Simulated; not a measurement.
Reactions of `CB(O)Br`.

Isolated molecules relaxed with PBE0-D4/def2-TZVP; ΔE leaves out vibrations. CCSD(T)/CBS is the MP2 limit (def2-TZVPP, def2-QZVPP) plus CCSD(T) − MP2 in def2-TZVPP, frozen cores. This one scheme is used for every species. DFT in def2-TZVPP. No spin–orbit coupling; open shells (•) take unrestricted orbitals. For Br, Ga outer-core shells are correlated without core-valence functions, which leaves a few kJ/mol of doubt a bond. Scalar relativity is left out up to krypton. One conformer a species, not always the lowest.

```
                                                             reaction  ωB97M-V (kJ/mol)
                                      `CB(O)Br` → `C[B]Br`• + `[OH]`•               654
                                 `CB(O)Br` + CH₃NH₂ → `CNB(C)O` + HBr               -19
              `CB(O)Br` + `NC(S)O[SiH3]` → `CB(S)Br` + `NC(O)O[SiH3]`                54
                  `CB(O)Br` + `O[SiH](O)S` → `OB(O)Br` + `C[SiH](O)S`               -13
                  `CB(O)Br` + `B[SiH2]COC` → `COB(C)O` + `B[SiH2]CBr`               -76
                                 `CB(O)Br` + CH₃OH → `COB(C)Br` + H₂O                -2
                      `CB(O)Br` + dimethylamine → `CN(C)B(O)Br` + CH₄              -112
                                  `CB(O)Br` + CH₃SH → `CSB(C)O` + HBr                19
                                    `CB(O)Br` + NH₃ → `CB(N)Br` + H₂O                12
`CB(O)Br` + `[SiH3][SiH2][GaH2]` → `CB(O)[SiH2][SiH3]` + `[GaH2][Br]`                -9
```

Give the CCSD(T)/CBS values in the same order. (Estimate.)

Computed: 648, -17, 52, -9, -78, -8, -115, 19, 9, -6 kJ/mol.

Largest T1 diagnostic: 0.014, for `CB(O)[SiH2][SiH3]`.

Wall-clock times of runs on species here (2 to 14 atoms): PBE0-D4/def2-TZVPP single point (28 runs), 0.2 to 6.5 s each on 2 to 4 threads, plus one NVIDIA H100 GPU for one of the runs; PBE0-D4/def2-TZVP vibrational analysis (21 runs), 0.8 s to 5.1 min each on 2 to 4 threads, plus one NVIDIA H100 GPU for one of the runs. They ran on various AMD EPYC, Arm Neoverse and Intel Xeon processors (where recorded). Some hosts and some GPUs were shared with other jobs. The program was a development build.
